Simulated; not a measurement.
Reactions of C2H8Se2Si (`C[Se][SiH2][Se]C`).

Isolated molecules relaxed with PBE0-D4/def2-TZVP; ΔE leaves out vibrations. CCSD(T)/CBS is the MP2 limit (def2-TZVPP, def2-QZVPP) plus CCSD(T) − MP2 in def2-TZVPP, frozen cores. This one scheme is used for every species. For Ge, Se outer-core shells are correlated without core-valence functions, which leaves a few kJ/mol of doubt a bond. Scalar relativity is left out up to krypton. One conformer a species, not always the lowest.

(1) Order these by ΔE at CCSD(T)/CBS, lowest first. (An estimate is asked.)
A. `C[Se][SiH2][Se]C` + `[SiH3][SeH]` → `C[Se][Se][SiH3]` + `C[Se][SiH3]`
B. `C[Se][SiH2][Se]C` + `[F][AlH][F]` → `C[Se][Al]([F])[F]` + `C[Se][SiH3]`
C. `C[Se][SiH2][Se]C` + CH₃OH → `CO[SiH2][Se]C` + `C[SeH]`
D. `C[Se][SiH2][Se]C` + `OBO` → `C[Se]B(O)O` + `C[Se][SiH3]`
E. `C[Se][SiH2][Se]C` + `[F][GeH3]` → `C[Se][GeH2][F]` + `C[Se][SiH3]`

Largest T1 diagnostic: 0.013, for `[F][AlH][F]`.

## Answers

(1) B (-40.0 kJ/mol), C (-28.5 kJ/mol), E (+2.4 kJ/mol), D (+17.2 kJ/mol), A (+50.2 kJ/mol).

Wall times of runs on species here: PBE0-D4/def2-TZVP vibrational analysis (9 runs), 21 s to 4 min each. They ran on 2 to 4 threads of Arm Neoverse V1 or Intel Xeon Platinum 8581C (where recorded). Some shared hosts; development build.
